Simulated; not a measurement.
Values are calculated unless marked as measured or tabulated.
Ds, configuration [Rn] 5f14 6d8 7s1 6f1 (a chosen configuration; the ground configuration is not known).

Code: a radial shooting solver on a logarithmic mesh with Libxc functionals. Model: Dirac Kohn-Sham, PBEsol, spin-unpolarised, spherical densities, finite nucleus; open shells fill j = l - 1/2 first; Fermi nuclear charge, rms radius 6.05 fm (estimated from 0.836 A^(1/3) + 0.57 fm).

Energy parts (hartree):
part                        energy
total                  -45051.4422
kinetic                 63001.0913
electron-nucleus      -123542.4561
Hartree                 16156.9508
exchange-correlation     -667.0282

Orbitals (lengths in bohr, moments of r in powers of bohr):
\begin{tabular}{lrrrrr}
orbital & occ. & eigenvalue (hartree) & <1/r> & <r^4> & small-component weight \\ \hline
1s1/2 & 2 & -6693.667 & 177.5 & 7.027e-08 & 1.96e-01 \\
2s1/2 & 2 & -1347.835 & 47.24 & 8.534e-06 & 4.83e-02 \\
2p1/2 & 2 & -1312.762 & 47.79 & 4.484e-06 & 4.89e-02 \\
2p3/2 & 4 & -953.3828 & 28.13 & 0.00001274 & 3.74e-02 \\
3s1/2 & 2 & -359.1578 & 16.63 & 0.0003067 & 1.69e-02 \\
3p1/2 & 2 & -341.9186 & 16.67 & 0.0002479 & 1.70e-02 \\
3p3/2 & 4 & -255.4226 & 11.43 & 0.0005261 & 1.36e-02 \\
3d3/2 & 4 & -228.1758 & 11.34 & 0.0003177 & 1.35e-02 \\
3d5/2 & 6 & -213.0435 & 10.53 & 0.0003853 & 1.28e-02 \\
4s1/2 & 2 & -101.4248 & 7.086 & 0.005788 & 6.56e-03 \\
4p1/2 & 2 & -93.01467 & 7.011 & 0.005589 & 6.49e-03 \\
4p3/2 & 4 & -68.56274 & 5.228 & 0.01070 & 5.17e-03 \\
4d3/2 & 4 & -55.39586 & 5.061 & 0.01021 & 4.94e-03 \\
4d5/2 & 6 & -51.36756 & 4.772 & 0.01196 & 4.66e-03 \\
4f5/2 & 6 & -34.06066 & 4.556 & 0.009960 & 4.31e-03 \\
4f7/2 & 8 & -32.88486 & 4.449 & 0.01072 & 4.20e-03 \\
5s1/2 & 2 & -25.80928 & 3.267 & 0.08545 & 2.45e-03 \\
5p1/2 & 2 & -22.08761 & 3.165 & 0.09391 & 2.35e-03 \\
5p3/2 & 4 & -15.19108 & 2.472 & 0.1800 & 1.81e-03 \\
5d3/2 & 4 & -9.75334 & 2.266 & 0.2444 & 1.57e-03 \\
5d5/2 & 6 & -8.76668 & 2.146 & 0.2900 & 1.46e-03 \\
6s1/2 & 2 & -4.60591 & 1.428 & 1.604 & 6.97e-04 \\
6p1/2 & 2 & -3.31151 & 1.313 & 2.214 & 6.03e-04 \\
5f5/2 & 6 & -2.42813 & 1.751 & 0.7225 & 1.02e-03 \\
5f7/2 & 8 & -2.23112 & 1.704 & 0.8047 & 9.82e-04 \\
6p3/2 & 4 & -1.96451 & 1.012 & 5.221 & 4.00e-04 \\
6d3/2 & 4 & -0.54885 & 0.7348 & 22.39 & 2.12e-04 \\
7s1/2 & 1 & -0.53693 & 0.5138 & 72.89 & 1.04e-04 \\
6d5/2 & 4 & -0.45254 & 0.6776 & 31.26 & 1.81e-04 \\
7p1/2 & 0 & -0.28852 & 0.4141 & 180.8 & 6.59e-05 \\
7p3/2 & 0 & -0.17625 & 0.3127 & 539.8 & 3.79e-05 \\
7d3/2 & 0 & -0.03981 & 0.1213 & 25070 & 4.68e-06 \\
7d5/2 & 0 & -0.03837 & 0.1142 & 29340 & 4.18e-06 \\
6f5/2 & 1 & -0.01572 & 0.06333 & 147800 & 8.67e-07 \\
6f7/2 & 0 & -0.01572 & 0.06332 & 147800 & 8.67e-07 \\
\end{tabular}

The highest occupied level is 6f5/2 at -0.428 eV. The configuration is held as typed, so some empty levels lie below it. Summed over all electrons, <r^2> = 400.0 bohr^2, which gives a Langevin (diamagnetic) susceptibility term of -317 x 10^-6 cm^3/mol.

Cost: the run behind this needed 0.35 s of wall time on one thread (processor not recorded).
